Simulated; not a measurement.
C2H8BSb can be A, `BC[CH2][SbH2]`, or B, `CB[CH2][SbH2]`.

Computed with an electronic-structure code on PBE0-D4/def2-TZVP structures; ΔE is electronic, products minus reactants. CBS: MP2 limit from def2 TZ/QZ plus the TZ coupled-cluster correction, frozen cores. Functionals use def2-TZVPP. B3LYP here is the variant with VWN-RPA as its local correlation; programs differ in this. Elements past krypton have def2 core potentials. For Sb outer-core shells are correlated without core-valence functions, which leaves a few kJ/mol of doubt a bond. Each species was taken in one conformer, which may not be the lowest.

(1) Which isomer does CCSD(T)/CBS put lower? Give the gap. (Estimate.)

(2) Give E(B) − E(A) in kJ/mol with HF/def2-TZVPP, B3LYP, PBE0-D4, PBE-D4, CCSD(T)/def2-TZVPP, B2PLYP, ωB97M-V. (Best estimate.)

Largest T1 diagnostic: 0.013.

## Answers

(1) The program gave: B, by 98.4 kJ/mol.

(2) The calculation gave: HF/def2-TZVPP -88.0, B3LYP -97.1, PBE0-D4 -101.9, PBE-D4 -102.6, CCSD(T)/def2-TZVPP -97.0, B2PLYP -97.4, ωB97M-V -100.0. None reverses the order clearly.

In def2-TZVPP, CCSD(T) changes the Hartree–Fock value by −9.0 kJ/mol (the triples alone add −1.5 kJ/mol) and MP2 changes it by −10.7 kJ/mol.

Wall times of runs on species here (12 atoms): PBE-D4/def2-TZVPP single point (2 runs), 1.9 to 2.8 s each; CCSD(T)/def2-TZVPP single point (2 runs), 2 to 4 min each. They ran on 4 threads of Arm Neoverse V1 or Intel Xeon Platinum 8488C. The hosts were shared with other jobs. The program was a development build.
